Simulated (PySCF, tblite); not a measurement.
Isomers of C5H13NOSi, one GFN2-xTB conformer each. Single-point energies are computed at PBE0/pcSseg-1 (PySCF, gas phase, no added dispersion term), electronic only.

Problem. Rank them by PBE0/pcSseg-1 energy, lowest first (kJ/mol).
A. `[CH3:1][O:2][CH2:3][C@@H:4]1[CH2:5][NH:6][SiH2:7][CH2:8]1` with C1–O2–C3–C4 179°, O2–C3–C4–C5 60°, C3–C4–C5–N6 -167°, C4–C5–N6–Si7 31°, C5–N6–Si7–C8 -9°, N6–Si7–C8–C4 -16°
B. `[CH3:1][CH2:2][NH:3][SiH2:4][C@H:5]([CH3:6])[CH:7]=[O:8]` with C1–C2–N3–Si4 146°, C2–N3–Si4–C5 -170°, N3–Si4–C5–C6 60°, Si4–C5–C7–O8 -80°
C. `[CH3:1][CH2:2][C@@H:3]1[CH2:4][CH2:5][O:6][Si@H:7]1[NH2:8]` with C1–C2–C3–C4 -173°, O6–Si7–N8–H -37° and -171°, C2–C3–C4–C5 -88°, C3–C4–C5–O6 -41°, C4–C5–O6–Si7 29°, C5–O6–Si7–N8 -122°
D. `[CH3:1][CH2:2][O:3][SiH2:4][C@@H:5]1[CH2:6][CH2:7][NH:8]1` with C1–C2–O3–Si4 -60°, C2–O3–Si4–C5 -58°, O3–Si4–C5–C6 -73°, Si4–C5–C6–C7 -103°, C5–C6–C7–N8 -14°, C6–C7–N8–C5 15°, Si4–C5–N8–C7 102°

Solution. C (0.0), B (153.3), A (169.8), D (228.6).

As drawn, the highest has a four-membered ring, which the lowest lacks. GFN2-xTB itself gives, in the same order: 0.0, 169.3, 138.0, 130.6. Both levels put the same isomer lowest; measured from each level's own lowest isomer, the values differ by up to 98.0 kJ/mol (CCO[SiH2][C@@H]1CCN1: 130.6 against 228.6).

Problem. Which frontier levels, dipoles and rotational constants go with these structures?

Solution. 
```json
{"SMILES": "CC[C@@H]1CCO[Si@H]1N", "HOMO (eV, PBE0/pcSseg-1)": "-7.22", "LUMO (eV)": "1.04", "dipole (D)": "1.17", "A, B, C (MHz)": "2209, 1465, 1061"}
{"SMILES": "CCN[SiH2][C@H](C)C=O", "HOMO (eV, PBE0/pcSseg-1)": "-6.97", "LUMO (eV)": "-0.73", "dipole (D)": "3.14", "A, B, C (MHz)": "2640, 838.9, 789.9"}
{"SMILES": "COC[C@@H]1CN[SiH2]C1", "HOMO (eV, PBE0/pcSseg-1)": "-6.34", "LUMO (eV)": "0.95", "dipole (D)": "1.74", "A, B, C (MHz)": "3970, 889.6, 829.4"}
{"SMILES": "CCO[SiH2][C@@H]1CCN1", "HOMO (eV, PBE0/pcSseg-1)": "-6.11", "LUMO (eV)": "0.61", "dipole (D)": "0.98", "A, B, C (MHz)": "4046, 814.4, 797.2"}
```

Problem. What happens when harmonic zero-point energies from GFN2-xTB frequencies are added?

Solution. 
| SMILES | ZPE (kJ/mol) | electronic (kJ/mol) | with ZPE (kJ/mol) |
| --- | --- | --- | --- |
| CC[C@@H]1CCO[Si@H]1N | 466.8 | 0.0 | 0.0 |
| CCN[SiH2][C@H](C)C=O | 449.7 | 153.3 | 136.2 |
| COC[C@@H]1CN[SiH2]C1 | 456.7 | 169.8 | 159.7 |
| CCO[SiH2][C@@H]1CCN1 | 457.1 | 228.6 | 218.9 |

The zero-point energies span 17.1 kJ/mol. The order is unchanged.

Wall times with 21 atoms in the input: PBE0/pcSseg-1 NMR shielding in PySCF (4 runs), 72 to 85 s each. They ran on one thread of Arm Neoverse N1 or Intel Xeon at 2.7 GHz. Each time covers all that its run computed. The hosts were shared with other jobs.
